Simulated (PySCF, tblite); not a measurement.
Species: C5H12N2.
SMILES with atom numbers: `[CH3:1][N:2]([NH2:3])[CH:4]1[CH2:5][CH2:6][CH2:7]1` (hydrogens: H8, H9, H10 on C1; H11, H12 on N3; H13 on C4; H14, H15 on C5; H16, H17 on C6; H18, H19 on C7)

Structure used (GFN2-xTB), in Å, numbered top down from 1:
```xyz
19
C5H12N2 angstrom
C     -1.943   -1.086   -0.005
N     -1.140    0.078   -0.319
N     -1.886    1.243   -0.006
C      0.149    0.044    0.344
C      1.148    1.124   -0.110
C      2.223    0.038   -0.256
C      1.128   -1.033   -0.153
H     -2.133   -1.187    1.074
H     -1.429   -1.977   -0.359
H     -2.894   -0.986   -0.523
H     -1.451    2.035   -0.470
H     -1.889    1.428    1.004
H      0.035    0.025    1.445
H      1.357    1.926    0.596
H      0.860    1.549   -1.069
H      2.794    0.051   -1.182
H      2.912    0.015    0.586
H      1.318   -1.864    0.523
H      0.829   -1.414   -1.127
```

Level of theory: wB97X-D/def2-SVPD in PySCF (dipole) on a GFN2-xTB geometry, gas phase.

Masses are those of the commonest isotopes; rigid-rotor values at the optimised geometry. The values belong to one conformer with, in the numbering `[CH3:1][N:2]([NH2:3])[CH:4]1[CH2:5][CH2:6][CH2:7]1`, C1–N2–N3–H -163° and 78°, C1–N2–C4–C5 171°, N2–C4–C5–C6 -132°, C4–C5–C6–C7 14°, C5–C6–C7–C4 -14°, N2–C4–C7–C6 131°.

Question: Give the principal moments of inertia and the rotational constants in GHz.

Answer: Ia = 100.71, Ib = 258.72, Ic = 333.26 u·Å²; 505379 MHz·u·Å²/I gives 5018, 1953 and 1516 MHz, that is A = 5.0181, B = 1.9534, C = 1.5165 GHz.

Question: Classify the top.

Answer: An asymmetric top: κ = (2 × 1953 − 5018 − 1516)/(5018 − 1516) = -0.75.

Question: Is it planar, by Δ = Ic − Ia − Ib?

Answer: Not planar: Δ = Ic − Ia − Ib = -26.18 u·Å². For a rigid frame Δ = −2 Σ m c², so Σ m c² = 13.09 u·Å² lies off the ab plane: 9.64 from hydrogen and 3.45 from heavier atoms. The atom farthest from that plane is 1.51 Å away.

Question: Give the other two planar moments, Paa and Pbb, and the rms extents of the mass along the axes.

Answer: Paa = Σ m a² = (Ib + Ic − Ia)/2 = 245.63 and Pbb = Σ m b² = (Ia + Ic − Ib)/2 = 87.62 u·Å². With the mass M = 100.10 u, the rms extents √(P/M) along a, b and c are 1.57, 0.94, 0.36 Å.

Question: List the rotational levels J(Ka,Kc) to J = 5 (K).

Answer: Above 0(0,0), as E/k:
J = 1: 1(0,1) 0.167, 1(1,1) 0.314, 1(1,0) 0.335
J = 2: 2(0,2) 0.497, 2(1,2) 0.626, 2(1,1) 0.689, 2(2,1) 1.130, 2(2,0) 1.132
J = 3: 3(0,3) 0.989, 3(1,3) 1.093, 3(1,2) 1.218, 3(2,2) 1.629, 3(2,1) 1.640, 3(3,1) 2.419, 3(3,0) 2.419
J = 4: 4(0,4) 1.635, 4(1,4) 1.713, 4(1,3) 1.922, 4(2,3) 2.294, 4(2,2) 2.324, 4(3,2) 3.088, 4(3,1) 3.089, 4(4,1) 4.188, 4(4,0) 4.188
J = 5: 5(0,5) 2.431, 5(1,5) 2.485, 5(1,4) 2.796, 5(2,4) 3.122, 5(2,3) 3.189, 5(3,3) 3.927, 5(3,2) 3.931, 5(4,2) 5.025, 5(4,1) 5.025, 5(5,1) 6.439, 5(5,0) 6.439

Question: Which types of transition are allowed, and where do some lines up to J = 5 fall?

Answer: The dipole components are |μa| = 1.18 D, |μb| = 0.15 D, |μc| = 1.13 D. Intensities carry the squares of the components, which stand as 1.00 : 0.02 : 0.92 (a : b : c). Some lines, for components of 0.1 D or more:

```tsv
type	branch	J(Ka,Kc)	MHz	lower level (cm⁻¹)
a	Q	1(1,0) ← 1(1,1)	437	0.218
c	Q	2(1,2) ← 2(0,2)	2671	0.346
b	Q	5(2,3) ← 5(1,4)	8174	1.943
c	R	2(1,1) ← 1(0,1)	10878	0.116
a	R	4(1,3) ← 3(1,2)	14658	0.847
b	R	4(1,4) ← 3(0,3)	15087	0.687
a	R	5(0,5) ← 4(0,4)	16586	1.137
a	R	5(4,1) ← 4(4,0)	17447	2.911
b	R	5(1,5) ← 4(0,4)	17712	1.137
a	R	5(2,3) ← 4(2,2)	18015	1.615
c	R	3(2,1) ← 2(1,1)	19818	0.479
c	R	4(3,2) ← 3(2,2)	30401	1.133
b	R	4(4,1) ← 3(3,0)	36867	1.681
b	R	4(4,0) ← 3(3,1)	36870	1.681
c	R	5(4,2) ← 4(3,2)	40356	2.147
```

Question: Estimate the classical rotational partition function at 50 K, 100 K and 298.15 K.

Answer: Point group C1, symmetry number σ = 1; q = (√π/σ)·√((kT/h)³/(ABC)), k/h = 20836.6 MHz/K: 15500 at 50 K, 43700 at 100 K, 225000 at 298.15 K.

Its GFN2-xTB frequencies are all real (lowest 96 cm⁻¹). Zero-point vibration and centrifugal distortion are left out. A rigid rotor knows nothing of inversion at nitrogen or internal rotation, which can split or shift real lines. Quadrupole hyperfine structure (14N) is left out.

Timing: one of the runs behind this, the TDDFT wB97X-D/def2-SVPD run (19 atoms in its input), took 57 s (wall time) on one thread of Arm Neoverse V2, with a peak memory of 1 GiB. The host was shared with other jobs, which can slow a run.
